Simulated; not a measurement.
The numbers below are computed, except where a source is named.
All-electron atom: Md in [Rn] 5f11 6d1.5 7s2 7p0.5 (fractional occupations, a model configuration). Code: a radial shooting solver on a logarithmic mesh with Libxc functionals. Model: Dirac Kohn-Sham, BLYP, spin-unpolarised, spherical densities, finite nucleus; open shells are shared between the two j in proportion to 2j + 1; Fermi nuclear charge, rms radius 5.89 fm (estimated from 0.836 A^(1/3) + 0.57 fm).

Normalised radial functions P(r) = r R(r) (large component), r in bohr:

```
   r/bohr * 5f5/2, o 5f7/2, + 6d5/2 (the largest magnitude, 1.09, reaches the edge; | marks zero, & curves that meet)
  0.00115                             &
 0.001903                             &
  0.00315                             &
 0.005215                             &
 0.008633                             &
  0.01429                             &
  0.02365                             &+
  0.03916                             |&+
  0.06481                             | o&
   0.1064                             | +    o*
   0.1762                          +  |             &
   0.2916                          +  |       *o
   0.4828               *o            |    +
   0.7991  &                          |  +
    1.323           o*     +          |
     2.19             +         &     |
    3.625                  +         &|
        6                         +   &
    9.932                            +&
    16.44                             &
```

5f5/2: eigenvalue -17.219 eV, 1 radial node at r = 0.360 bohr, <r> = 1.00 bohr, 90 % of the charge inside 1.57 bohr. 5f7/2: eigenvalue -14.858 eV, 1 radial node at r = 0.366 bohr, <r> = 1.03 bohr, 90 % of the charge inside 1.63 bohr. 6d5/2: eigenvalue -2.927 eV, 3 radial nodes at r = 0.139, 0.362, 0.899 bohr, <r> = 2.82 bohr, 90 % of the charge inside 4.52 bohr.

Time and hardware: the calculation behind this took 0.2 s on one thread (processor not recorded).
